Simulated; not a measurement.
**Molecular dynamics of ClH6MgNO2**

Input:

```yaml
crystal:
  periodic: [false, false, false]
  atoms:
    - { symbol: Mg, position_ang: [-0.578827, -1.120672, -0.768961] }
    - { symbol: O, position_ang: [0.25686, -1.211767, 0.969171] }
    - { symbol: Cl, position_ang: [-1.408714, -2.857684, -1.870367] }
    - { symbol: H, position_ang: [0.36131, 1.134123, 0.083241] }
    - { symbol: "N", position_ang: [-0.354728, 0.869426, -1.038903] }
    - { symbol: H, position_ang: [0.653753, -0.196309, 1.197893] }
    - { symbol: O, position_ang: [0.951006, 1.054808, 1.068554] }
    - { symbol: H, position_ang: [0.566496, -1.905178, 1.543287] }
    - { symbol: H, position_ang: [0.174283, 1.168403, -1.850707] }
    - { symbol: H, position_ang: [-1.196624, 1.433686, -1.063545] }
    - { symbol: H, position_ang: [0.575184, 1.631164, 1.730437] }
basis:
  gaussian: { orbitals: def2-SVP }
hamiltonian:
  xc: { name: BHLYP }
  dispersion: d4
md:
  timestep: 0.5
  n_steps: 200
  ensemble: nve
  temperature: 100.0
  initial_velocities: maxwell_boltzmann
  seed: 8792
```

Command:

```bash
$ dft run input.yaml --threads 2 --pin off --max-ram 3072MiB --backend cpu --events-out ev --progress --plain --runs-dir out
```

It starts at the highest image of a converged band, a first-order saddle point between two minima.

Output, in part (step lines, the closing report, with atoms numbered from 0):

```
md step     0: t =     0.00 fs  T =   100.0 K  F+E_penalty+E_count = -23640.37419876 eV  E_kin = 0.116334 eV  conserved = -23640.25786476 eV  (27 SCF iters)
[... lines left out ...]
Total energy: -23640.40187822 eV, -868.7687449848 hartree
Atom 0 at    -0.579930    -1.045747    -0.900305 Å, force    -0.117866    -0.440134    -0.097283 eV/Å
Atom 1 at     0.310213    -1.270706     0.861696 Å, force    -0.139084     0.503957    -0.226326 eV/Å
Atom 2 at    -1.446927    -2.936794    -1.808442 Å, force     0.200567     0.442235     0.231074 eV/Å
Atom 3 at     0.432550     1.300747     0.413708 Å, force     0.062261    -0.101703    -0.010626 eV/Å
Atom 4 at    -0.330022     0.904041    -1.091795 Å, force     0.092747    -0.399823     0.382477 eV/Å
Atom 5 at     0.614367    -0.361082     1.199697 Å, force     0.126407    -0.355491     0.014243 eV/Å
Atom 6 at     0.951030     1.149179     1.263760 Å, force     0.199910    -0.568436    -0.657216 eV/Å
Atom 7 at     0.504733    -1.985573     1.456157 Å, force     0.082488    -0.066763     0.125974 eV/Å
Atom 8 at     0.404506     1.192464    -1.722467 Å, force    -0.026737     0.191902    -0.189923 eV/Å
Atom 9 at    -1.147596     1.443233    -1.327871 Å, force    -0.059559     0.269369    -0.161655 eV/Å
Atom 10 at     0.505816     1.608294     1.953075 Å, force    -0.421134     0.524887     0.589260 eV/Å
Dipole moment:     0.249786     0.595292     0.807017 e Å
```

The steps, from the saved trajectory:

```
time (fs)  T (K)  potential energy less start (eV)  conserved less start (meV/atom)
        0    100                             0.000                             0.00
        3     75                             0.029                             0.04
        6     47                             0.062                             0.09
        9     66                             0.040                             0.02
       12     64                             0.042                             0.01
       15     34                             0.077                             0.07
       18     38                             0.072                             0.07
       21     67                             0.038                             0.02
       24     71                             0.034                             0.04
       27     63                             0.044                             0.09
       30     84                             0.019                             0.05
       33    109                            -0.011                             0.01
       36    108                            -0.008                             0.05
       39    107                            -0.007                             0.08
       42    126                            -0.031                             0.01
       45    119                            -0.023                             0.01
       48     95                             0.007                             0.08
       51     98                             0.002                             0.06
       54    100                             0.001                             0.01
       57     71                             0.035                             0.05
       60     52                             0.057                             0.09
       63     57                             0.051                             0.05
       66     55                             0.053                             0.02
       69     43                             0.067                             0.06
       72     46                             0.064                             0.08
       75     64                             0.043                             0.02
       78     69                             0.037                             0.01
       81     70                             0.036                             0.07
       84     86                             0.017                             0.06
       87    101                            -0.001                             0.02
       90    102                            -0.001                             0.05
       93    102                            -0.002                             0.08
       96    110                            -0.012                             0.05
       99    124                            -0.028                             0.02
```

All steps were run. The conserved energy stayed within 0.092 meV per atom of its start (net change 0.029 meV per atom), so the integration is sound. A run of 0.1 ps of so small a system gives no equilibrium averages. The orbitals stay closed-shell, which can raise the energy where a bond breaks towards radicals; this wasn't checked here.

Between its relaxed ends the band would form O2–H6, H4–O7 and break H4–N5, H6–O7. These pairs go: O2–H6 1.11 → 1.02 Å, H4–O7 1.15 → 1.01 Å, H4–N5 1.36 → 1.73 Å, H6–O7 1.29 → 1.55 Å. In the last frame they stand as after the step (other bonds may differ from the relaxed reactants and products). It ends as ClH4MgNO + H2O. Pairs count as bonded within 1.25 times the sum of covalent radii (0.12 Å more for H–H).

Last frame:

```xyz
11
Properties=species:S:1:pos:R:3
Mg -0.580 -1.046 -0.900
O 0.310 -1.271 0.862
Cl -1.447 -2.937 -1.808
H 0.433 1.301 0.414
N -0.330 0.904 -1.092
H 0.614 -0.361 1.200
O 0.951 1.149 1.264
H 0.505 -1.986 1.456
H 0.405 1.192 -1.722
H -1.148 1.443 -1.328
H 0.506 1.608 1.953
```

Time of the run: 7.2 min on 2 threads of Intel(R) Xeon(R) Platinum 8488C (Sapphire Rapids), on a shared host, peak memory 0.27 GiB.
